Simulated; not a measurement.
A set of 12 reactions (redistribution), with CCSD(T)/CBS values in kJ/mol:

```json
{"reaction": "`N[SiH2][SiH](F)Br` + `FC[SiH3]` → `N[SiH2][SiH2]F` + `FC([SiH3])Br`", "ΔE": "155.9"}
{"reaction": "`P[SeH]` + `SC1BO1` → `[SeH]C1BO1` + `PS`", "ΔE": "11.1"}
{"reaction": "`CC[SiH2]S` + `[CH3][Ga]([CH3])[F]` → `CC[SiH2]C` + `[CH3][Ga]([F])[SH]`", "ΔE": "-35.7"}
{"reaction": "`[F][Ge][O][SiH3]` + `CO[SiH2]OC` → `CO[SiH2]O[SiH3]` + `C[O][Ge][F]`", "ΔE": "-8.3"}
{"reaction": "`NB[SiH2]O` + `C[O][GeH2][OH]` → `O[SiH2][O][GeH2][OH]` + `CBN`", "ΔE": "-260.2"}
{"reaction": "`C[SiH]([SiH3])[SeH]` + `[OH][Al]([F])[CH2][SiH3]` → `[OH][Al]([F])[CH2][SeH]` + `C[SiH]([SiH3])[SiH3]`", "ΔE": "114.2"}
{"reaction": "`[F][GeH]` + `CO[SiH2]OC` → `C[O][GeH]` + `CO[SiH2]F`", "ΔE": "-31.1"}
{"reaction": "`[SiH3][CH2][Zn][GaH2]` + `BF` → `[BH2][GaH2]` + `[F][Zn][CH2][SiH3]`", "ΔE": "111.5"}
{"reaction": "`CCBBO` + `[CH3][AlH][GeH3]` → `CC[BH][AlH][CH3]` + `O[BH][GeH3]`", "ΔE": "50.8"}
{"reaction": "`CN([SiH2]O)[SiH2]Cl` + `NB(F)Br` → `CN([SiH2]O)[SiH2]F` + `NB(Cl)Br`", "ΔE": "-1.2"}
{"reaction": "`C[SiH]([SiH3])[SeH]` + `C[O][Sn][OH]` → `[SiH3][SiH2][SeH]` + `C[O][Sn][O]C`", "ΔE": "108.9"}
{"reaction": "`[CH3][Ge]([OH])([OH])[Cl]` + `C[SiH](F)[GeH3]` → `[CH3][Ge]([OH])([OH])[GeH3]` + `C[SiH](F)Cl`", "ΔE": "-34.7"}
```

Isolated molecules relaxed with PBE0-D4/def2-TZVP; ΔE leaves out vibrations. CBS: MP2 limit from def2 TZ/QZ plus the TZ coupled-cluster correction, frozen cores. This one scheme is used for every species. DFT in def2-TZVPP. B3LYP here is the variant with VWN-RPA as its local correlation; programs differ in this. Elements past krypton have def2 core potentials. For Br, Ga, Ge, Se, Sn outer-core shells are correlated without core-valence functions, which leaves a few kJ/mol of doubt a bond. Scalar relativity is left out up to krypton. Each species was taken in one conformer, which may not be the lowest. Close contacts that the SMILES don't draw, and that count in the energies: Se···Al 2.74 Å in `[OH][Al]([F])[CH2][SeH]`.

Give the mean, mean absolute and largest difference (level minus CCSD(T)/CBS, kJ/mol) for: r2SCAN-D4, PBE0-D4, B3LYP-D4, ωB97X-V, ωB97M-V, B2PLYP, PBE, r2SCAN, PBE0, MP2/def2-TZVPP, SCS-MP2/def2-TZVPP, MP2/def2-QZVPP, HF/CBS(def2), MP2/CBS(def2). (An estimate is asked.)

Computed: 
```
             level  mean  mean absolute  largest
         r2SCAN-D4   0.8            3.1      6.7
           PBE0-D4   3.0            5.2     14.6
          B3LYP-D4   1.5            4.9     10.0
           ωB97X-V   1.5            3.8      9.5
           ωB97M-V   2.6            3.0      9.5
            B2PLYP   0.3            2.3      7.3
               PBE   1.3            6.3     26.1
            r2SCAN   0.7            2.9      6.9
              PBE0   2.7            4.9     15.3
    MP2/def2-TZVPP  -0.2            3.1     -9.9
SCS-MP2/def2-TZVPP  -0.8            2.4      5.0
    MP2/def2-QZVPP  -0.2            3.5    -12.1
      HF/CBS(def2)   2.2            8.9    -18.9
     MP2/CBS(def2)   0.3            4.1    -12.5
```

The largest T1 diagnostic in the set is 0.017, for `C[O][Sn][OH]` (customary mark 0.02).

CCSD(T)/CBS is a level of theory with its own doubt, and the functionals carry their triple-zeta basis error, so these figures describe this set and don't rank the functionals.

Wall-clock times of runs on species here (3 to 15 atoms): PBE0-D4/def2-TZVPP single point (46 runs), 0.3 to 13 s each on 2 to 4 threads, plus one NVIDIA H100 GPU for 4 of the runs; B3LYP-D4/def2-TZVPP single point (46 runs), 0.45 to 13 s each on 2 to 4 threads, plus one NVIDIA H100 GPU for 4 of the runs; B97M-V/def2-TZVPP single point (36 runs), 1.1 to 14 s each on 2 to 4 threads, plus one NVIDIA H100 GPU for 2 of the runs; MP2/def2-QZVPP single point (40 runs), 4.7 to 42 s each on 2 to 4 threads, plus one NVIDIA H100 GPU for 4 of the runs; CCSD(T)/def2-QZVPP single point (4 runs), 4.8 to 47 s each on 2 threads, plus one NVIDIA H100 GPU for one of the runs; PBE0-D4/def2-TZVP vibrational analysis (36 runs), 2.1 s to 3.7 min each on 2 to 4 threads, plus one NVIDIA H100 GPU for 2 of the runs. They ran on various AMD EPYC, Arm Neoverse and Intel Xeon processors (where recorded). Some hosts and some GPUs were shared with other jobs. The program was a development build.
